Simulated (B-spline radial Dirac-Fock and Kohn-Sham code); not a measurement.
## Binding energies of U¹⁵⁺ at several levels of theory

System: the U¹⁵⁺ ion, configuration [Xe] 4f14 5d9.

The density-functional columns are spherical, spin-unpolarised Dirac-Kohn-Sham results without Breit or QED terms: −ε is minus the orbital energy of the initial state and ΔSCF the difference of two total energies. The reference in the last column comes from relaxed Dirac-Fock hole states (ΔSCF) with Breit and QED corrections and a finite nucleus. All numbers are from a radial B-spline solver, in eV; a selection of levels is shown. The Kohn-Sham columns are given as differences from the reference. For the 1s level of heavy atoms much of the gap between ΔSCF and the reference is the Breit and QED part, -735.8 eV here; for other levels the error of the functional can be larger.

```
level  LDA −ε − DF  LDA ΔSCF − DF  Dirac-Fock
   1s        -45.4         +732.3    115871.6
   2s       -191.8          -36.1     22041.5
2p1/2       -118.5          +83.5     21226.3
2p3/2       -159.5           -1.2     17444.3
   3s       -122.0          -69.6      5832.9
3p1/2        -97.4          -41.0      5464.8
3p3/2        -99.0          -49.7      4585.5
3d3/2        -74.4          -16.2      4005.9
   4s        -74.4          -47.3      1720.5
4p1/2        -63.9          -36.7      1554.1
4p3/2        -62.5          -37.3      1322.3
4d3/2        -47.9          -22.5      1056.4
4f5/2        -26.4           -0.8       662.1
4f7/2        -26.7           -1.4       651.4
   5s        -28.6          -12.6       587.5
5p1/2        -22.5           -6.9       519.6
5p3/2        -23.0           -8.6       462.6
   5d        -12.2           +1.1       353.0
```

Values without a named source are computed, but for edge energies of neutral atoms, which are taken from tables.
